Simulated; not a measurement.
Kinetic energies: the exact non-interacting value of the Kohn-Sham orbitals and orbital-free approximations, as 100 (|E| - |E exact|)/|E exact|, negative where the magnitude is too small. Species: Au [Xe] 4f14 5d10 6s1; Lr+ [Rn] 5f14 7s2; Yb+ [Xe] 4f14 6s1. Calculated with a radial shooting solver on a logarithmic mesh with Libxc functionals: non-relativistic Kohn-Sham, PBE, spin-polarised, spherical densities, point nucleus. Every spin shell is full or empty, so the densities are truly spherical. Functionals are evaluated on that one density, not self-consistently.

functional,Au,Lr+,Yb+
exact (hartree),17864.8,33556.7,13391.4
Thomas-Fermi,-4.65,-4.24,-4.89
von Weizsacker,-64.44,-67.50,-62.92
TF + vW,+30.91,+28.26,+32.19
TF + vW/9,-0.69,-0.63,-0.77
APBEK,+0.04,+0.06,-0.02
Perdew 92,-0.69,-0.62,-0.76
Thakkar,-0.79,-0.84,-0.81
Pearson,-0.85,-0.76,-0.94
LKT,+15.98,+14.48,+16.70
DePristo-Kress,-0.21,-0.19,-0.26
Ernzerhof,-0.48,-0.45,-0.54

Cost: 3 timed runs behind this took 0.3 to 0.38 s of wall time each, on one thread (processor not recorded).
